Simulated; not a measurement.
CH9NSSi2 can be A, `N[SiH2]CS[SiH3]`, or B, `NC[SiH]([SiH3])S`.

Gas-phase electronic energies from the program, PBE0-D4/def2-TZVP geometries. CCSD(T)/CBS adds triple-zeta CCSD(T) − MP2 to the extrapolated MP2 energy (def2 sets, frozen cores). Functionals use def2-TZVPP. B3LYP here is the variant with VWN-RPA as its local correlation; programs differ in this. Each species was taken in one conformer, which may not be the lowest.

A:

Z-matrix (Å, degrees):
```
Si
C 1 1.880
N 1 1.715 2 107.6
H 1 1.493 2 107.1 3 125.4
H 1 1.488 2 110.2 3 -117.2
S 2 1.824 1 108.5 3 -62.3
H 2 1.093 1 108.6 3 57.3
H 2 1.093 1 110.9 3 177.0
H 3 1.007 1 120.2 2 -164.1
H 3 1.008 1 118.9 2 53.1
Si 6 2.126 2 99.3 1 165.4
H 11 1.487 6 110.4 2 -58.8
H 11 1.487 6 110.9 2 61.2
H 11 1.484 6 106.9 2 -178.8
```

B:

Z-matrix (Å, degrees):
```
C
Si 1 1.884
N 1 1.453 2 110.1
H 1 1.097 2 106.5 3 -118.6
H 1 1.103 2 108.8 3 127.2
S 2 2.154 1 110.2 3 -53.3
Si 2 2.340 1 111.8 3 -174.6
H 2 1.486 1 110.4 3 60.3
H 3 1.013 1 110.6 2 56.3
H 3 1.012 1 111.6 2 176.3
H 6 1.344 2 94.8 1 -72.9
H 7 1.486 2 110.3 1 -173.5
H 7 1.489 2 111.6 1 -52.2
H 7 1.490 2 109.0 1 67.3
```

Problem. Which isomer does CCSD(T)/CBS put lower? Give the gap. (An estimate is asked.)

Solution. Computed: A, by 18.8 kcal/mol.

Problem. Give E(B) − E(A) in kcal/mol with B3LYP, B3LYP-D4, MP2/def2-TZVPP, PBE-D4, B2PLYP, CCSD/def2-TZVPP, HF/def2-TZVPP. (Best estimate.)

Solution. The calculation gave: B3LYP 17.7, B3LYP-D4 17.6, MP2/def2-TZVPP 20.8, PBE-D4 13.5, B2PLYP 19.1, CCSD/def2-TZVPP 18.3, HF/def2-TZVPP 21.4. None reverses the order clearly.

Largest T1 diagnostic: 0.011.

From PBE to PBE0 (25 % exact exchange), in def2-TZVPP and without D4, E(B) − E(A) moves by +1.5 kcal/mol.

Wall-clock times of runs on species here (14 atoms): PBE0-D4/def2-TZVPP single point (2 runs), 1.6 to 3 s each; PBE-D4/def2-TZVPP single point (2 runs), 2.3 to 3.2 s each; B3LYP-D4/def2-TZVPP single point (2 runs), 2 to 4.2 s each; CCSD(T)/def2-TZVPP single point (2 runs), 3.8 to 7 s each; PBE0-D4/def2-TZVP relaxation (2 runs), 23 to 36 s each. They ran on one NVIDIA H100 GPU, with 2 threads of AMD EPYC 7R13. The hosts and some GPUs were shared with other jobs. The program was a development build.
